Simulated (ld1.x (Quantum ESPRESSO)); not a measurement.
How hard is this Ra (Z = 88) ultrasoft potential?

| Item | Value |
| --- | --- |
| Element | Ra |
| Generator | ld1.x (Quantum ESPRESSO) 7.5 |
| Type | ultrasoft |
| Functional | LDA (PZ) |
| Relativity | scalar-relativistic |
| Frozen core | [Xe] 4f14 5d10 |
| Valence charge | 10 |
| Reference configuration | 6s2 6p6 6d0 7s1 7p0 (charge +1) |
| Partial waves | 6s (bound): rcut 2.30, rcutus 2.85 bohr; 7s (bound): rcut 2.30, rcutus 2.85 bohr; 6p (bound): rcut 2.65, rcutus 3.45 bohr; 7p (bound, empty): rcut 2.65, rcutus 3.45 bohr; 6d (bound, empty): rcut 3.60, rcutus 4.70 bohr; 6d channel at 4.4 Ry: rcut 3.60, rcutus 4.70 bohr |
| Local potential | all-electron potential smoothed inside 4.40 bohr (lloc = -1) |
| Core correction | Bessel-smoothed model core, default radius (core density twice the valence density) |
| Augmentation charge | PSQ, radius 1.70 bohr |

The pseudo-atom Hamiltonian at the reference potential is diagonalised in spherical Bessel functions j_l(qr) that vanish at 20 bohr, with q² up to the cutoff. All-electron valence levels (Ry): 6s -3.0083, 7s -0.5850, 6p -1.6445, 7p -0.3514, 6d -0.4653.

How do the lowest levels (Ry) of each channel move with the cutoff, and are there ghosts?

```csv
cutoff (Ry),s #1,s #2,p #1,p #2,p #3,d #1,f #1,Σ f·Δε (mRy)
8,-3.0078,-0.5749,-1.6443,-0.3375,-0.1104,-0.4653,-0.0868,12.7
10,-3.0080,-0.5831,-1.6444,-0.3494,-0.1148,-0.4653,-0.0868,3.6
12,-3.0082,-0.5848,-1.6445,-0.3511,-0.1154,-0.4653,-0.0868,0.6
15,-3.0083,-0.5849,-1.6445,-0.3513,-0.1155,-0.4653,-0.0868,0.3
18,-3.0083,-0.5850,-1.6445,-0.3514,-0.1155,-0.4653,-0.0868,0.2
400,-3.0083,-0.5851,-1.6445,-0.3514,-0.1156,-0.4653,-0.0868,0.0
```

Result: no extra level below or beside the all-electron valence levels (s, p, d, f tested); 10 mRy is reached at 10 Ry and 1 mRy at 12 Ry.

Test run stopped at test 1 of 9 (negative rho).

Timing: the run behind this took 1.6 s of wall time on one thread (processor not recorded).
